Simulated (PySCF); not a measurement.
(Z)-1-fluorobut-1-ene (C4H7F), SMILES CC/C=C\F. Atoms are numbered in the order given.

```xyz
12

C     -1.9543     0.8762    -0.4053
C     -0.7754    -0.0229    -0.7984
C     -0.1555    -0.7198     0.3784
C      1.1039    -0.5741     0.7854
F      1.9816     0.2222     0.1512
H     -2.4053     1.3483    -1.2924
H     -1.6300     1.6759     0.2792
H     -2.7439     0.3008     0.1057
H     -1.1277    -0.7825    -1.5200
H     -0.0054     0.5680    -1.3177
H     -0.7827    -1.3912     0.9741
H      1.5487    -1.0756     1.6496
```

The structure is a stationary point at B3LYP-D3(BJ)/def2-SVP. The values are those of a single conformer.

Level of theory: HF/def2-TZVP (PySCF).

ESP charges are fitted to the potential on shells at 1.4 to 2.0 van der Waals radii. Atomic charges (e):

```json
[
 {"atom": "C1", "Löwdin": "-0.28", "Mulliken": "-0.32", "ESP fit": "-0.48", "meta-Löwdin": "-0.27", "IAO": "-0.35"},
 {"atom": "C2", "Löwdin": "-0.26", "Mulliken": "-0.08", "ESP fit": "0.48", "meta-Löwdin": "-0.15", "IAO": "-0.21"},
 {"atom": "C3", "Löwdin": "-0.19", "Mulliken": "-0.22", "ESP fit": "-0.47", "meta-Löwdin": "-0.15", "IAO": "-0.18"},
 {"atom": "C4", "Löwdin": "-0.24", "Mulliken": "0.12", "ESP fit": "-0.02", "meta-Löwdin": "0.20", "IAO": "0.19"},
 {"atom": "F5", "Löwdin": "0.10", "Mulliken": "-0.28", "ESP fit": "-0.15", "meta-Löwdin": "-0.33", "IAO": "-0.34"},
 {"atom": "H6", "Löwdin": "0.11", "Mulliken": "0.11", "ESP fit": "0.09", "meta-Löwdin": "0.09", "IAO": "0.12"},
 {"atom": "H7", "Löwdin": "0.11", "Mulliken": "0.11", "ESP fit": "0.13", "meta-Löwdin": "0.09", "IAO": "0.12"},
 {"atom": "H8", "Löwdin": "0.11", "Mulliken": "0.09", "ESP fit": "0.11", "meta-Löwdin": "0.09", "IAO": "0.11"},
 {"atom": "H9", "Löwdin": "0.13", "Mulliken": "0.09", "ESP fit": "-0.04", "meta-Löwdin": "0.09", "IAO": "0.12"},
 {"atom": "H10", "Löwdin": "0.14", "Mulliken": "0.11", "ESP fit": "-0.02", "meta-Löwdin": "0.10", "IAO": "0.13"},
 {"atom": "H11", "Löwdin": "0.15", "Mulliken": "0.13", "ESP fit": "0.19", "meta-Löwdin": "0.11", "IAO": "0.14"},
 {"atom": "H12", "Löwdin": "0.12", "Mulliken": "0.13", "ESP fit": "0.17", "meta-Löwdin": "0.11", "IAO": "0.14"}
]
```

### Question
Give the Mayer and Wiberg (Löwdin basis) orders of the bonds. (An estimate is asked for; the answer gives what the named calculation found.)

### Answer

```csv
bond,Mayer,Wiberg
C1–C2,0.97,1.26
C2–C3,0.93,1.22
C3–C4,2.00,2.11
C4–F5,0.93,1.68
C1–H6,0.99,0.91
C1–H7,0.98,0.91
C1–H8,0.99,0.91
C2–H9,0.99,0.85
C2–H10,0.98,0.85
C3–H11,0.95,0.83
C4–H12,1.00,0.88
```
